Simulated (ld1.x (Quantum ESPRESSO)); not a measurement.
**Building the TM potential for Cr (Z = 24) (BLYP, scalar-relativistic).**

Cr, norm-conserving Troullier–Martins (Kleinman–Bylander form), made with ld1.x (Quantum ESPRESSO) 7.5 (BLYP, scalar-relativistic). Core [Ne], reference 3s2 3p6 3d5 4s0.75 4p0 (charge +0.25). Waves: 3s (bound): rc 0.35 bohr; 3p (bound): rc 1.00 bohr; 3d (bound): rc 1.95 bohr. Local part: all-electron potential smoothed inside 0.35 bohr (lloc = -1). Core correction: none.

Occupied shells without a wave of their own: 4s. They enter only through the test configuration that unscreens the potential.

All-electron outer shells of the reference configuration (BLYP, scalar-relativistic, ld1.x):

| shell | level (eV) | outermost node (bohr) | outermost maximum (bohr) |
| --- | --- | --- | --- |
| 2s | -668.76 | 0.09 | 0.24 |
| 2p | -562.54 | – | 0.20 |
| 3s | -75.38 | 0.36 | 0.78 |
| 3p | -46.91 | 0.33 | 0.80 |
| 4s | -5.42 | 1.12 | 2.68 |
| 3d | -4.47 | – | 0.84 |
| 4p | -2.13 | 1.25 | 3.70 |

(1) Does this generation succeed?

Answers

(1) No. ld1.x (Quantum ESPRESSO) 7.5 stopped with "run_pseudo: Errors in PS-KS equation": the pseudo-atom solver did not find the valence states with the expected number of nodes, which is the usual sign of a ghost state. The 3s radius of 0.35 bohr lies inside the outermost node of the all-electron wave at 0.36 bohr. Before that it printed "Warning: n=1, l=0 expected 0 nodes, found 3".

Cost: the calculation behind this lasted 2.8 s of wall time on one thread (processor not recorded).
